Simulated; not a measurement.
Results of a calculation; reference values are marked as such.
All-electron atom: Cm III in [Rn] 5f8.

Code: a radial shooting solver on a logarithmic mesh with Libxc functionals. Model: scalar-relativistic Kohn-Sham, PBE, spin-unpolarised, spherical densities, point nucleus.

Energy parts (eV):
total: -849678.40
kinetic: 1020833.85
electron-nucleus: -2169578.29
Hartree: 312943.07
exchange-correlation: -13877.03

Orbitals (lengths in bohr, moments of r in powers of bohr; <r^-3> diverges for s and p1/2):
orbital  occ.  eigenvalue (eV)      <r^2>      <r>  <r^-3>   <1/r>
1s          2        -128995.1  0.0002308  0.01277       -   133.4
2s          2        -24528.99   0.003430  0.05363       -   31.43
2p          6        -20033.42   0.003149  0.05065   57120   25.51
3s          2        -6286.761    0.02199   0.1385       -   11.53
3p          6        -5052.676    0.02404   0.1439   14090   9.879
3d         10        -4058.530    0.02010   0.1312    1502   9.118
4s          2        -1650.962     0.1006   0.2986       -   5.040
4p          6        -1248.970     0.1189   0.3237    3790   4.376
4d         10        -870.8573     0.1291   0.3351   371.3   3.952
4f         14        -478.9024     0.1250   0.3275   84.52   3.613
5s          2        -383.0056     0.4199   0.6130       -   2.305
5p          6        -256.2809     0.5387   0.6929   940.2   1.972
5d         10        -130.0608     0.7387   0.8065   76.27   1.647
5f          8         -16.8510      2.007    1.270   8.058   1.062
6s          2         -66.5545      2.054    1.356       -  0.9752
6p          6         -37.1678      3.255    1.700   142.2  0.7579
6d          0         -13.1613      8.582    2.728   5.017  0.4617
7s          0         -14.9925      12.78    3.389       -  0.3693

The highest occupied level is 5f at -16.851 eV. The density falls to 0.001 e/bohr^3 at r = 3.66 bohr. For comparison, the ionisation energy in NIST's Atomic Spectra Database is 20.1 eV (semi-empirical). In exact Kohn-Sham theory the highest level is minus the ionisation energy, but local and semilocal functionals leave it too shallow, through self-interaction and a potential that decays too fast; potentials with the right tail come closer. Summed over all electrons, <r^2> = 55.52 bohr^2, which gives a Langevin (diamagnetic) susceptibility term of -44 x 10^-6 cm^3/mol.

Beside tabulated values, note that spin-unpolarised runs miss the spin-polarisation part of the exchange energy of open shells, and scalar-relativistic runs lack spin-orbit coupling.

Run time: the run behind this took 0.22 s of wall time on one thread (processor not recorded).
